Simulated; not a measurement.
All-electron atom: Pu LXVIII in [Ar] 3d9.

All-electron calculation, non-relativistic Kohn-Sham, PBE, spin-polarised, spherical densities, point nucleus; open shells are filled with parallel spins first (spin-orbit coupling, left out, can overturn this in heavy ions); relativity is left out, which matters for an element this heavy. Program: a radial shooting solver on a logarithmic mesh with Libxc functionals.

Energy parts (hartree):
total: -22856.7122
kinetic: 22855.1610
electron-nucleus: -48683.8096
Hartree: 3251.4656
exchange-correlation: -279.5291

Orbitals (lengths in bohr, moments of r in powers of bohr; r(max) is where P^2 peaks; r(90%) holds 90 % of the orbital's charge):
1s up: occ. 1; eigenvalue (hartree) -4023.497; <r^2> 0.0003454; r(max) 0.01068; <r^4> 3.003e-07; r(90%) 0.0286
1s down: occ. 1; eigenvalue (hartree) -4023.493; <r^2> 0.0003454; r(max) 0.01068; <r^4> 3.003e-07; r(90%) 0.0286
2s up: occ. 1; eigenvalue (hartree) -831.5885; <r^2> 0.005259; r(max) 0.05765; <r^4> 0.00004603; r(90%) 0.103
2s down: occ. 1; eigenvalue (hartree) -831.3494; <r^2> 0.005257; r(max) 0.05765; <r^4> 0.00004601; r(90%) 0.102
2p up: occ. 3; eigenvalue (hartree) -811.1681; <r^2> 0.003856; r(max) 0.04460; <r^4> 0.00002843; r(90%) 0.0910
2p down: occ. 3; eigenvalue (hartree) -810.9945; <r^2> 0.003854; r(max) 0.04459; <r^4> 0.00002841; r(90%) 0.0909
3s up: occ. 1; eigenvalue (hartree) -318.1189; <r^2> 0.02983; r(max) 0.1532; <r^4> 0.001294; r(90%) 0.235
3s down: occ. 1; eigenvalue (hartree) -317.9251; <r^2> 0.02984; r(max) 0.1532; <r^4> 0.001295; r(90%) 0.235
3p up: occ. 3; eigenvalue (hartree) -308.7448; <r^2> 0.02700; r(max) 0.1432; <r^4> 0.001102; r(90%) 0.226
3p down: occ. 3; eigenvalue (hartree) -308.5320; <r^2> 0.02702; r(max) 0.1432; <r^4> 0.001104; r(90%) 0.226
3d up: occ. 5; eigenvalue (hartree) -291.9485; <r^2> 0.02013; r(max) 0.1110; <r^4> 0.0006755; r(90%) 0.201
3d down: occ. 4; eigenvalue (hartree) -291.6648; <r^2> 0.02015; r(max) 0.1110; <r^4> 0.0006769; r(90%) 0.202

The highest occupied level is 3d down at -7936.6 eV. The spin density at the nucleus is -4.46 e/bohr^3 (1s -0.95, 2s -11.13, 3s 7.62). For comparison, the ionisation energy in NIST's Atomic Spectra Database is 7990 eV (theoretical). In exact Kohn-Sham theory the highest level is minus the ionisation energy; the functional's error, spin-orbit coupling or QED terms that a run lacks, the filling of open shells and the uncertainty of a tabulated value can all part the two. Spin moment in Bohr magnetons: 1. Summed over all electrons, <r^2> = 0.4374 bohr^2, which gives a Langevin (diamagnetic) susceptibility term of -0.346 x 10^-6 cm^3/mol. The electron density at the nucleus is 5.967e+05 e/bohr^3.

Cost: the calculation behind this needed 0.1 s of wall time on one thread (processor not recorded).
